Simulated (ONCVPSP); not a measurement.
# What one change does to a pseudopotential (thorium, ONCV)

```json
{"Element": "Th", "Generator": "ONCVPSP 4.0.1", "Type": "optimised norm-conserving Vanderbilt (ONCV)", "Functional": "PBE", "Relativity": "scalar-relativistic", "Frozen core": "[Xe] 4f14 5d10", "Valence charge": "12", "Reference configuration": "6s2 6p6 6d2 7s1.5 7p0.5", "Partial waves": "6s+7s: rc 2.90 bohr, ncon 4, nbas 8, qcut 3.2 1/bohr, 3 projectors, debl 2.6 Ha; 6p+7p: rc 3.40 bohr, ncon 3, nbas 7, qcut 3.6 1/bohr, 2 projectors; 6d: rc 3.20 bohr, ncon 3, nbas 8, qcut 3.9 1/bohr, 2 projectors, debl 2.8 Ha; f scattering state at 0.14 Ha: rc 3.15 bohr, ncon 3, nbas 6, qcut 3.4 1/bohr, 2 projectors, debl 0.7 Ha", "Local potential": "polynomial inside 2.35 bohr (lpopt 4, dvloc0 0 Ha)", "Core correction": "Teter function, fcfact 3.5, rcfact 1.45"}
```

In the f channel the program set the typed energies aside and used -0.164, 0.536 Ha.

Change: all radii but the core radius scaled by about 0.89 (s 2.58, p 3.04, d 2.86, f 2.80 bohr); local potential polynomial inside 2.10 bohr (lpopt 4, dvloc0 0 Ha).

Cutoffs: the cutoffs (Ha) at which the residual kinetic energy of the hardest occupied pseudo-wave falls to 1 and 0.1 mHa per electron; they do not see the model core or the augmentation charge, which bear on the density cutoff. Errors are all-electron minus pseudo energies relative to the spin-unpolarised reference configuration.

Task: Predict the effect on cutoff, ghosts and configuration errors.

Result: The potential gets harder (4.6 Ha and 12 Ha → 5.4 Ha and 23 Ha); of the 4 tests that both files solve, the error grows in 0 and shrinks in 1 by more than 15 % and 0.3 meV (median size 12.2 → 11.2 meV); neither file shows a bound ghost. A smaller radius makes the pseudo-wave follow the all-electron one further in, where it bends more sharply, so more plane waves are needed.

| quantity | base | changed |
| --- | --- | --- |
| cutoff, loose | 4.6 Ha | 5.4 Ha |
| cutoff, tight | 12 Ha | 23 Ha |
| loose cutoff by channel | s 3.0 Ha, p 4.4 Ha, d 4.6 Ha | s 5.4 Ha, p 4.5 Ha, d 4.5 Ha |
| bound ghosts | none | none |
| GHOST(+) flags under 300 eV | none | s at 178.7 eV |
| error for 6s2 6p6 6d2 7s2 7p0, meV [ΔE -1.60 eV] | -0.4 | -0.3 |
| error for 6s2 6p6 6d2 7s1 7p0, meV [ΔE 5.28 eV] | -3.4 | -3.3 |
| error for 6s2 6p6 6d2 7s0 7p0, meV [ΔE 17.46 eV] | -21 | -19 |
| error for 5f1 6s2 6p6 6d2 7s0 7p0, meV [ΔE 6.35 eV] | +778 | +634 |
| rms error of d²Exc/dni dnj with the model core, mHa | 0.85 | 0.77 |

Base: The cutoffs count occupied waves only; projector 1 of the f channel, the hardest unoccupied one, needs 23 Ha at the loose tolerance. These tests converged, but a pseudo level misses the all-electron one widely, so the file describes the atom poorly there or has found another state: 5f1 6s2 6p6 6d2 7s0 7p0: 5f by 1.5 eV. Changed file: The cutoffs count occupied waves only; projector 1 of the f channel, the hardest unoccupied one, needs 38 Ha at the loose tolerance. These tests converged, but a pseudo level misses the all-electron one widely, so the file describes the atom poorly there or has found another state: 5f1 6s2 6p6 6d2 7s0 7p0: 5f by 1.2 eV.

Timing: of two timed runs behind this, the shorter took 7.1 s of wall time and the longer 7.3 s, on one thread (processor not recorded).
